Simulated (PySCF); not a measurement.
**Dipole moment and polarisability of `N#CCC#CC(=O)O`**

C₅H₃NO₂.
Numbering: `[N:1]#[C:2][CH2:3][C:4]#[C:5][C:6](=[O:7])[OH:8]` (hydrogens: H9, H10 on C3; H11 on O8)

Structure used (GFN2-xTB), in Å, numbered top down from 1:
```xyz
11
C5H3NO2 angstrom
N      3.034   -0.026    1.873
C      2.511   -0.103    0.862
C      1.851   -0.206   -0.423
C      0.416   -0.140   -0.249
C     -0.770   -0.062   -0.070
C     -2.202   -0.058    0.084
O     -2.925   -0.941   -0.294
O     -2.631    1.049    0.699
H      2.186    0.622   -1.058
H      2.130   -1.156   -0.892
H     -3.596    1.022    0.798
```

Level: CAM-B3LYP/def2-SVPD (PySCF), static field, nuclei fixed, core orbitals frozen in the response. The polarisability tensor in these axes (au):

```
x   97.11  0.23  4.02
y    0.23 52.25  4.94
z    4.02  4.94 57.12
```

Task: Diagonalise the tensor; give its mean and Δα, where Δα² is half the sum of the squared differences of the eigenvalues.

Result: Principal values 49.10, 59.86 and 97.52 au; mean 68.82 au = 10.20 Å³ = 11.35 × 10⁻⁴⁰ C²·m²/J; Δα = 44.04 au (64 % of the mean).

Task: What is the dipole moment, and where does it point?

Result: (-0.35, 1.11, -2.67) D, 2.92 D in size, pointing from the negative to the positive side. Measured along this direction, the outermost atoms are N1 at the negative end and H9 at the positive end.

Task: Rayleigh depolarisation ratio (linearly polarised light, static tensor)?

Result: ρ = 3Δα²/(45ᾱ² + 4Δα²) = 5817.5/(213159 + 7756.6) = 0.0263.

Task: In a dilute gas of rigid molecules at 273 K, how does the orientational term μ²/3kT compare with the electronic polarisability?

Result: In Gaussian units μ²/3kT = 75.29 Å³ against 10.20 Å³, a ratio of 7.38; the Debye molar polarisation (4π/3)N_A(α + μ²/3kT) is 215.7 cm³/mol, leaving out the vibrational part.

Task: In TDDFT the mean static polarisability is Σ f/ω² over all singlet excitations (ω in hartree). How much of it do the 8 lowest give? Their energies (eV) and oscillator strengths: 4.93, 0.0001; 5.82, 0.0012; 6.10, 0.1045; 7.01, 0.0004; 7.54, 0.0447; 7.73, 0.0019; 7.83, 0.0033; 8.05, 0.0682.

Result: They add up to 3.54 au, 5.1 % of the 68.82 au; the largest single term is 2.08 au, from the state at 6.10 eV. Terms in order: 0.00, 0.03, 2.08, 0.01, 0.58, 0.02, 0.04, 0.78 au. Higher excitations give the rest. The strengths listed sum to 0.224.

Task: Along which axes do the principal values lie, and how far do the nuclei extend along each?

Result: Largest value along (0.99, 0.02, 0.10), where the nuclei span 6.69 Å; middle along (-0.09, 0.54, 0.84), 3.13 Å; least along (0.04, 0.84, -0.54), 2.09 Å. The response follows the extents in order.

Task: Estimate the molar refractivity from the static electronic polarisability.

Result: Lorentz–Lorenz: R = (4π/3)N_A α = 2.5225 cm³/(mol·Å³) × 10.20 Å³ = 25.7 cm³/mol, in the limit of long wavelengths.

Isolated species at its GFN2-xTB geometry (one conformer only).

Run time: the TDDFT CAM-B3LYP/def2-SVPD run behind this (11 atoms in its input) took 49 s on one thread of Arm Neoverse N1, with a peak memory of 0.82 GiB. The host was shared with other jobs, which can slow a run.
